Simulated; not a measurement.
The gradient vanishes at this geometry of H5N, reached from a start meant as NH5 (point group C2v).

```xyz
6

N     -0.1284     0.0000     0.0000
H      0.8983     0.0000     0.0000
H      0.1256     1.8066     0.0000
H     -0.5106     1.3066     0.0000
H     -0.5106    -1.3066     0.0000
H      0.1256    -1.8066     0.0000
```
Charge 0, spin multiplicity 1.

Is this stationary point a minimum or a saddle point for B3LYP (VWN5)-D3(BJ)/def2-TZVP, restricted as run? Give the evidence from the Hessian.

Saddle of order 3, 945i, 751i, 726i cm⁻¹. Modes (cm⁻¹): 945i, 751i, 726i, 458, 557, 845, 1004, 1126, 1361, 3372, 3418, 3458. The lowest imaginary mode moves mainly H3, H6, H5, H4. Stepping along it and relaxing lowers the energy by 125.9 kcal/mol: it ends as a complex of H3N + H2 (closest contact N1···H4 2.6 Å), SMILES N.[H][H], and the point group is then C3v (minimum of the loosely bound pieces). The finite-difference Hessian keeps the D3 coordination weights fixed. At the end point: Distances between the pieces and their soft modes are only loosely converged.
